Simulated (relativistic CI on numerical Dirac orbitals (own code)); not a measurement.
# What each ingredient does to the levels of Ts93+

Base calculation: Dirac-Coulomb-Breit CI, separate exchange-only KLI orbitals for each configuration, QED by a radiative potential, unscaled Slater integrals.

CI space (outside the closed core [Ne]): 3s2 3p6 3d6, 3s2 3p5 3d7, 3s2 3p4 3d8, 3s 3p6 3d7, 3p6 3d8, 3s2 3p6 3d5 4s, 3s 3p5 3d8, 3s2 3p6 3d5 4p, 3s2 3p6 3d5 4d, 3s2 3p4 3d7 4s, 3s2 3p5 3d6 4s, 3s2 3p6 3d4 4s2, 3s2 3p6 3d5 4f, 3s2 3p5 3d5 4s2, 3s2 3p6 3d5 5s, 3s 3p6 3d6 4s. Levels of other configurations are missing.

The lowest level and the first level of each name with at least 55 % of one term (blank where a level has no safe partner in the second run):

```tsv
Level	Base (eV)	Shift (eV)
3s2 3p6 3d6 3F_4	0.00	0.00
3s2 3p6 3d6 3P_0	57.58	+2.16
3s2 3p6 3d6 3H_6	597.90	-1.44
3s2 3p6 3d6 3G_5	600.62	-1.16
3s2 3p6 3d6 3F_3	650.68	+0.38
3s2 3p6 3d6 3P_1	652.74	+0.59
3s2 3p6 3d6 5D_2	1191.54	-0.90
3s2 3p6 3d6 5D_0	1196.16	-0.64
3s2 3p6 3d6 3H_5	1202.27	-1.50
3s2 3p6 3d6 1I_6	1204.08	-1.73
3s2 3p5 3d7 3P°_0	1217.62	-1.49
3s2 3p5 3d7 3F°_4	1246.62	-2.00
3s2 3p6 3d6 1S_0	1326.32	+1.99
3s2 3p5 3d7 5G°_5	1796.32	-2.16
3s2 3p5 3d7 3I°_7	1822.98	-2.33
3s2 3p5 3d7 3H°_6	1850.10	-1.78
```

At this charge energies of transitions that change n are usually good to better than 1 %, and those within a shell (Δn = 0) to a few per cent.

One thing was changed in a second run, which moved the levels as shown. Which?
A. QED terms removed
B. Breit term removed
C. configuration mixing switched off

C. Configuration mixing switched off. Without mixing, levels that were pushed by configurations of the same parity and J return to their single-configuration places.

LS names give the leading component of a level, which can be under half, so a name can repeat, a term be missing and a line seem to break the LS rules.

Run times: of two timed runs behind this, the shorter needed 1.2 s of wall time and the longer 1.4 s, on one thread (processor not recorded).
